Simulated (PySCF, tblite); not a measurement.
Compound: C5H10ClNSi2.
Structure used (GFN2-xTB), in Å, numbered top down from 1:
```
atom  x, y, z in Å
N1    -0.8229    1.4538    3.1786
C2    -0.5022    1.5323    2.0814
Si3    0.0070    1.6421    0.2815
C4    -1.3094    0.6896   -0.7062
C5    -1.3846   -0.8050   -0.3841
C6    -0.1194   -1.5904   -0.7014
Cl7    0.3110   -1.3885   -2.4366
Si8    1.4378   -1.1286    0.3174
C9     1.6734    0.7455    0.1147
H10    0.0516    3.0688   -0.0608
H11   -1.1127    0.8047   -1.7733
H12   -2.2950    1.1235   -0.5271
H13   -1.5937   -0.9444    0.6810
H14   -2.2213   -1.2375   -0.9432
H15   -0.3382   -2.6547   -0.5952
H16    2.5685   -1.8905   -0.2143
H17    1.1591   -1.4806    1.7141
H18    2.0849    0.9531   -0.8721
H19    2.3962    1.1159    0.8382
```

Level of theory: PBE0/pcSseg-1 in PySCF (dipole) on a GFN2-xTB geometry, gas phase.

Take the most abundant isotopes and a rigid rotor. The values belong to one conformer with, in the numbering `[N:1]#[C:2][Si@@H:3]1[CH2:4][CH2:5][C@@H:6]([Cl:7])[SiH2:8][CH2:9]1`, C2–Si3–C4–C5 -64°, Si3–C4–C5–C6 -62°, C4–C5–C6–Cl7 -57°, C5–C6–Si8–C9 -54°.

Q: Give the principal moments of inertia and the rotational constants in MHz.

A: Ia = 302.05, Ib = 736.19, Ic = 808.61 u·Å²; 505379 MHz·u·Å²/I gives A = 1673, B = 686.5, C = 625.0 MHz.

Q: What kind of rotor is it?

A: An asymmetric top: κ = (2 × 686.5 − 1673 − 625.0)/(1673 − 625.0) = -0.88.

Q: Is it planar, by Δ = Ic − Ia − Ib?

A: Not planar: Δ = Ic − Ia − Ib = -229.63 u·Å². For a rigid frame Δ = −2 Σ m c², so Σ m c² = 114.82 u·Å² lies off the ab plane: 23.66 from hydrogen and 91.16 from heavier atoms. The atom farthest from that plane is 2.21 Å away.

Q: Give the other two planar moments, Paa and Pbb, and the rms extents of the mass along the axes.

A: Paa = Σ m a² = (Ib + Ic − Ia)/2 = 621.37 and Pbb = Σ m b² = (Ia + Ic − Ib)/2 = 187.24 u·Å². With the mass M = 175.00 u, the rms extents √(P/M) along a, b and c are 1.88, 1.03, 0.81 Å.

Q: Where do the levels up to J = 2 lie, in MHz?

A: Above 0(0,0):
J = 1: 1(0,1) 1311, 1(1,1) 2298, 1(1,0) 2360
J = 2: 2(0,2) 3932, 2(1,2) 4860, 2(1,1) 5044, 2(2,1) 8004, 2(2,0) 8007

Q: Predict some low-J microwave lines.

A: The dipole components are |μa| = 1.85 D, |μb| = 0.24 D, |μc| = 1.16 D. The squared components, which scale the intensities, stand as 1.00 : 0.02 : 0.39 (a : b : c). Some lines, for components of 0.1 D or more:

| type | branch | J(Ka,Kc) | MHz | lower level (cm⁻¹) |
| --- | --- | --- | --- | --- |
| b | Q | 4(1,3) ← 4(0,4) | 1359 | 0.436 |
| c | Q | 5(2,4) ← 5(1,4) | 2603 | 0.705 |
| b | Q | 4(2,3) ← 4(1,4) | 3365 | 0.461 |
| b | Q | 5(2,4) ← 5(1,5) | 3523 | 0.674 |
| a | R | 3(1,3) ← 2(1,2) | 3841 | 0.162 |
| a | R | 3(2,2) ← 2(2,1) | 3934 | 0.267 |
| b | R | 4(0,4) ← 3(1,3) | 4373 | 0.290 |
| b | Q | 5(3,2) ← 5(2,3) | 5018 | 0.795 |
| c | Q | 3(3,1) ← 3(2,1) | 5075 | 0.399 |
| b | Q | 4(3,2) ← 4(2,3) | 5096 | 0.573 |
| a | R | 4(1,4) ← 3(1,3) | 5118 | 0.290 |
| a | R | 4(3,2) ← 3(3,1) | 5251 | 0.568 |
| c | R | 2(2,1) ← 1(1,1) | 5706 | 0.077 |
| a | R | 5(0,5) ← 4(0,4) | 6503 | 0.436 |
| c | R | 4(1,3) ← 3(0,3) | 6577 | 0.262 |
| c | Q | 4(4,1) ← 4(3,1) | 7116 | 0.743 |
| c | R | 4(2,3) ← 3(1,3) | 8482 | 0.290 |
| b | Q | 5(5,0) ← 5(4,1) | 9151 | 1.199 |
| b | Q | 5(5,1) ← 5(4,2) | 9151 | 1.199 |
| b | R | 4(4,1) ← 3(3,0) | 12368 | 0.568 |
| c | R | 5(5,0) ← 4(4,0) | 15715 | 0.981 |

Q: Estimate the classical rotational partition function at 10 K, 50 K and 298.15 K.

A: Point group C1, symmetry number σ = 1; q = (√π/σ)·√((kT/h)³/(ABC)), k/h = 20836.6 MHz/K: 6290 at 10 K, 70300 at 50 K, 1020000 at 298.15 K.

Its GFN2-xTB frequencies are all real (lowest 44 cm⁻¹). Constants of a rigid frame at the computed geometry: no zero-point averaging, no centrifugal distortion. Quadrupole hyperfine structure (14N, 35Cl) is left out.

Hardware: an Arm Neoverse N1 with one thread, shared host. Cost: 1.9 min wall (with the writing of density and orbital grids), 0.99 GiB resident at most. This is the PBE0/pcSseg-1 job that gave the dipole, with the shieldings it also computed.
